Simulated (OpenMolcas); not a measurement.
# C2H4AlCl (SMILES C=[CH][AlH][Cl]): the energy, rung by rung

C2H4AlCl has 8 atoms, charge 0, and is taken as a singlet. SMILES: `C=[CH][AlH][Cl]`. Geometry: relaxed at PBE0-D4/def2-TZVP. This is one conformer, not always the lowest.

```
atom    x (Å)    y (Å)    z (Å)
   C  -0.3605   1.3038  -0.3106
   C   0.4556   0.4789   0.3503
  Al   0.2796  -1.4373   0.2127
  Cl  -1.2642  -2.1561  -1.0229
   H  -1.1562   0.9303  -0.9510
   H  -0.2768   2.3870  -0.2466
   H   1.2268   0.9360   0.9708
   H   1.1878  -2.4998   0.9416
```

Quantity: the energy change with the C2–H7 bond stretched from 1.090 to 2.399 Å, in eV. The values are calculated.

```csv
level,kind,program,value (eV),less CCSD(T)/def2-SVP,CPU time (all runs)
HF/def2-SVP (unrestricted),Hartree–Fock,OpenMolcas,3.59,-0.48,18 s
SVWN5/def2-SVP (restricted),LDA,OpenMolcas,4.38,+0.31,54 s
PBE/def2-SVP (restricted),GGA,OpenMolcas,4.30,+0.23,69 s
r2SCAN/def2-SVP (restricted),meta-GGA,OpenMolcas,4.54,+0.47,93 s
BHLYP/def2-SVP (restricted),global hybrid,OpenMolcas,5.11,+1.04,63 s
PBE0/def2-SVP (restricted),global hybrid,OpenMolcas,4.78,+0.71,65 s
B2PLYP/def2-SVP (restricted),double hybrid,OpenMolcas,4.66,+0.59,58 s
MP2/def2-SVP (restricted),perturbation theory,OpenMolcas,4.88,+0.81,19 s
CCSD(T)/def2-SVP (restricted),coupled cluster or CI,OpenMolcas,4.07,0.00,1.8 min
```

Differences are taken from CCSD(T)/def2-SVP (restricted) for orientation; it has basis-set and higher-order errors of its own. At this stretch a single reference begins to fail. The first shape isn't each level's own minimum. The values span 3.59 to 5.11 eV. Spin contamination of the reference (⟨S²⟩ at least 0.1 too high) touches HF/def2-SVP. CPU times are rough (shared hosts, several kinds of processor): they show what a rung costs within a factor of a few.

Hardware for the timed run behind this: one thread of AMD EPYC 7R43 (Zen 3). The machine was shared with other jobs.
